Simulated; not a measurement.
Reactions of `[AlH2][SiH]([SiH3])[SiH3]`.

Isolated molecules relaxed with PBE0-D4/def2-TZVP; ΔE leaves out vibrations. CCSD(T)/CBS adds triple-zeta CCSD(T) − MP2 to the extrapolated MP2 energy (def2 sets, frozen cores). Functionals use def2-TZVPP. For Ge, Mg outer-core shells are correlated without core-valence functions, which leaves a few kJ/mol of doubt a bond. Scalar relativity is left out up to krypton. One conformer a species, not always the lowest. Close contacts that the SMILES don't draw, and that count in the energies: Cl···Al 2.56 Å in `C[CH]([AlH2])[SiH2]Cl`; Al···F 2.08 Å in `C=C(F)[SiH2][O][AlH2]`.

```
                                                                                           reaction  HF/CBS(def2) (kcal/mol)  PBE-D4 (kcal/mol)  ωB97X-V (kcal/mol)  CCSD(T)/CBS(def2) (kcal/mol)
    `[AlH2][SiH]([SiH3])[SiH3]` + `NC1=C[SiH2]C1` → `[AlH2][C]1=C[SiH2]C1` + `N[SiH]([SiH3])[SiH3]`                    -10.0               -0.5                -5.7                          -7.8
         `[AlH2][SiH]([SiH3])[SiH3]` + `O=CN[SiH3]` → `O=C[SiH]([SiH3])[SiH3]` + `[AlH2][NH][SiH3]`                     -6.1                0.2                -3.5                          -5.6
   `[AlH2][SiH]([SiH3])[SiH3]` + `CC(C)[SiH2]Cl` → `C[CH]([AlH2])[SiH2]Cl` + `C[SiH]([SiH3])[SiH3]`                     -5.8               -8.1                -8.8                          -8.6
                            `[AlH2][SiH]([SiH3])[SiH3]` + `BC1CC1` → trisilane + `B[C]1([AlH2])CC1`                      4.3                7.8                 5.1                           4.8
             `[AlH2][SiH]([SiH3])[SiH3]` + `CNC(C)=S` → `CC(=S)[NH][AlH2]` + `C[SiH]([SiH3])[SiH3]`                    -33.0              -27.2               -30.6                         -32.1
`[AlH2][SiH]([SiH3])[SiH3]` + `O[SiH](Cl)[GeH3]` → `[AlH2][SiH]([SiH3])Cl` + `O[SiH]([SiH3])[GeH3]`                      8.4               10.2                 9.8                          10.3
        `[AlH2][SiH]([SiH3])[SiH3]` + `CB(F)[SiH3]` → `F[B]([AlH2])[SiH3]` + `C[SiH]([SiH3])[SiH3]`                     19.1               20.5                19.7                          20.1
                `[AlH2][SiH]([SiH3])[SiH3]` + `C=C(F)[SiH2]O` → `C=C(F)[SiH2][O][AlH2]` + trisilane                    -42.7              -32.4               -39.1                         -39.3
`[AlH2][SiH]([SiH3])[SiH3]` + `[OH][Ge][O][SiH3]` → `[SiH3][O][Ge][O][SiH3]` + `[AlH2][SiH2][SiH3]`                    -27.1              -13.0               -18.9                         -19.1
          `[AlH2][SiH]([SiH3])[SiH3]` + `C[O][Mg][OH]` → `C[O][Mg][O][SiH3]` + `[AlH2][SiH2][SiH3]`                    -34.0              -18.8               -24.7                         -25.6
```

Largest T1 diagnostic: 0.017, for `CC(=S)[NH][AlH2]`.

Wall-clock times of runs on species here (8 to 14 atoms): PBE-D4/def2-TZVPP single point (27 runs), 1.1 to 4.9 s each on 2 to 4 threads, plus one NVIDIA H100 GPU for one of the runs; wB97X-V/def2-TZVPP single point (27 runs), 3 to 17 s each on 2 to 4 threads, plus one NVIDIA H100 GPU for one of the runs; PBE0-D4/def2-TZVP relaxation (27 runs), 7.5 s to 3.1 min each on 2 to 4 threads, plus one NVIDIA H100 GPU for one of the runs; CCSD(T)/def2-TZVPP single point (27 runs), 2.1 s to 8.4 min each on 2 to 4 threads, plus one NVIDIA H100 GPU for 2 of the runs. They ran on various AMD EPYC, Arm Neoverse and Intel Xeon processors (where recorded). Some hosts and some GPUs were shared with other jobs. The program was a development build.
